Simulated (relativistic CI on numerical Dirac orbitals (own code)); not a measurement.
## Lv CVIII: computed level list

Computed by Dirac-Coulomb-Breit CI, separate exchange-only KLI orbitals for each configuration, model QED, unscaled Slater integrals (own radial code, finite nucleus).

CI space (outside the closed core 1s2): 2s2.2p5, 2s.2p6, 2s2.2p4.3s, 2s2.2p4.3p, 2s2.2p4.3d, 2p6.3s, 2s.2p5.3s, 2p6.3p, 2s2.2p4.4s, 2s2.2p4.4p, 2s2.2p3.3s2, 2p6.3d, 2s.2p5.3p, 2s2.2p4.4d, 2s2.2p4.4f, 2s2.2p3.3s.3p. Levels of other configurations are missing.

```tsv
No.	Configuration	Term	J	E (10³ cm⁻¹)	%	Lifetime (s)	jj configuration (%)
41	2s2.2p4.4d	2D	3/2	259851	72	1.15e-15	2p3/2^2 4d3/2 (100)
42	2s2.2p4.4d	4F	9/2	261211	67	1.06e-15	2p3/2^2 4d5/2 (100)
43	2s2.2p4.4d	2F	7/2	261217	50	1.06e-15	2p3/2^2 4d5/2 (100)
44	2s2.2p4.4d	2P	1/2	261298	66	3.93e-16	2p3/2^2 4d5/2 (100)
45	2s2.2p4.4d	2D	5/2	261414	54	1.88e-16	2p3/2^2 4d5/2 (100)
46	2s2.2p4.4d	2P	3/2	261418	47	1.86e-16	2p3/2^2 4d5/2 (100)
47	2s2.2p4.4f	2G°	9/2	261562	40	4.84e-16	2p3/2^2 4f5/2 (100)
48	2s2.2p4.4f	2G°	7/2	261580	35	4.80e-16	2p3/2^2 4f5/2 (100)
49	2s2.2p4.4f	2F°	5/2	261597	36	4.84e-16	2p3/2^2 4f5/2 (100)
50	2s2.2p4.4f	4D°	3/2	261609	43	4.81e-16	2p3/2^2 4f5/2 (100)
51	2s2.2p4.4f	4D°	1/2	261613	67	4.75e-16	2p3/2^2 4f5/2 (100)
52	2s2.2p4.4d	2D	5/2	262318	69	3.86e-16	2p3/2^2 4d5/2 (100)
53	2s2.2p4.4f	2F°	5/2	262615	73	4.85e-16	2p3/2^2 4f5/2 (96)
54	2s2.2p4.4f	4G°	11/2	262653	67	5.26e-16	2p3/2^2 4f7/2 (100)
55	2s2.2p4.4f	2G°	9/2	262663	49	5.26e-16	2p3/2^2 4f7/2 (100)
56	2s2.2p4.4f	2F°	7/2	262694	54	5.03e-16	2p3/2^2 4f7/2 (100)
57	2s2.2p4.4f	2D°	3/2	262701	55	5.10e-16	2p3/2^2 4f7/2 (100)
58	2s2.2p4.4f	2D°	5/2	262712	50	4.95e-16	2p3/2^2 4f7/2 (96)
59	2s2.2p4.4f	2F°	7/2	263711	69	5.16e-16	2p3/2^2 4f7/2 (100)
60	2s2.2p4.3s	4P	3/2	266557	88	5.35e-15	2p1/2 2p3/2^3 3s (100)
61	2s2.2p4.3s	2D	5/2	266608	67	2.79e-15	2p1/2 2p3/2^3 3s (100)
62	2s2.2p4.3s	2P	1/2	266704	67	4.64e-16	2p1/2 2p3/2^3 3s (100)
63	2s2.2p4.3s	2D	3/2	266757	65	5.14e-16	2p1/2 2p3/2^3 3s (100)
64	2s2.2p4.3p	4P°	1/2	268384	50	3.61e-14	2p1/2 2p3/2^3 3p1/2 (100)
65	2s2.2p4.3p	4D°	3/2	268391	51	3.72e-14	2p1/2 2p3/2^3 3p1/2 (100)
66	2s2.2p4.3p	2F°	5/2	268408	52	4.34e-14	2p1/2 2p3/2^3 3p1/2 (100)
67	2s2.2p4.3p	2P°	3/2	269555	44	1.49e-14	2p1/2 2p3/2^3 3p1/2 (98)
68	2s.2p5.3s	4P°	5/2	272337	100	6.75e-16	2s 2p3/2^3 3s (100)
69	2s.2p5.3s	2P°	3/2	272893	69	2.99e-16	2s 2p3/2^3 3s (99)
70	2s.2p5.3s	2P°	1/2	273920	89	1.90e-16	2s 2p3/2^3 3s (100)
```

Energies count from the lowest computed level; ° marks odd parity; lifetimes are radiative, by E1, M1, E2, M2 decay to levels of this space only. Filled j subshells are mostly left out of the jj labels.

The mean weight of the leading LS term, summed over parents, in these 30 levels is 60 %, and that of the leading jj configuration (from the same eigenvectors) 100 %, so jj coupling describes them better and the LS labels are nominal.

At this charge energies of transitions that change n are usually good to better than 1 %, and those within a shell (Δn = 0) to a few per cent.

LS names give the leading component of a level, which can be under half, so a name can repeat, a term be missing and a line seem to break the LS rules.

Cost: the run behind this took 1.1 s of wall time on one thread (processor not recorded).
